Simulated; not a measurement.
Kinetic energies: the exact non-interacting value of the Kohn-Sham orbitals and orbital-free approximations, as 100 (|E| - |E exact|)/|E exact|, negative where the magnitude is too small. Species: Te4+ [Kr] 4d10 5s2; La3+ [Xe]; Lu+ [Xe] 4f14 6s2. Calculated with a radial shooting solver on a logarithmic mesh with Libxc functionals: non-relativistic Kohn-Sham, exchange-only LDA, spin-polarised, spherical densities, point nucleus. Every spin shell is full or empty, so the densities are truly spherical. Functionals are evaluated on that one density, not self-consistently.

functional          Te4+     La3+      Lu+
exact (hartree)  6600.46  8210.87  13840.8
Thomas-Fermi       -5.24    -5.14    -4.86
von Weizsacker    -58.97   -60.19   -63.12
TF + vW           +35.79   +34.67   +32.01
TF + vW/9          -0.68    -0.72    -0.77
TF + vW/5          +2.97    +2.82    +2.51
revAPBEK           +0.29    +0.23    +0.13
Perdew 92          -0.67    -0.71    -0.76
Thakkar            -0.59    -0.66    -0.81
Pearson            -0.91    -0.93    -0.94
LKT               +18.90   +18.19   +16.59
DePristo-Kress     -0.11    -0.16    -0.26
Ernzerhof          -0.41    -0.46    -0.54

Time and hardware: 3 timed runs behind this needed 0.22 to 0.32 s of wall time each, on one thread (processor not recorded).
